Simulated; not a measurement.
Values are calculated unless marked as measured or tabulated.
Correlation energies from several functionals, in hartree. Species: Mg+ [Ne] 3s1; Be2+ [He]; Ge3+ [Ar] 3d10 4s1. Level of theory: non-relativistic Kohn-Sham, PBE, spin-polarised, spherical densities, point nucleus (a radial shooting solver on a logarithmic mesh with Libxc functionals). Every spin shell is full or empty, so the densities are truly spherical. Functionals are evaluated on that one density, not self-consistently.

functional       Mg+       Be2+     Ge3+
PW92        -0.84178   -0.15007  -2.7115
VWN5        -0.84608   -0.15086  -2.7246
Wigner      -0.53701   -0.10421  -1.5365
PBEsol      -0.45152  -0.058148  -1.6314
P86         -0.42778  -0.048037  -1.6166
PW91        -0.42079  -0.053036  -1.5522
AM05        -0.75841   -0.13076  -2.5032
revTPSS     -0.39389  -0.049116  -1.4472
B95         -0.44178  -0.055712  -1.7253

Timing: 3 timed runs behind this took 0.06 to 0.15 s of wall time each, on one thread (processor not recorded).
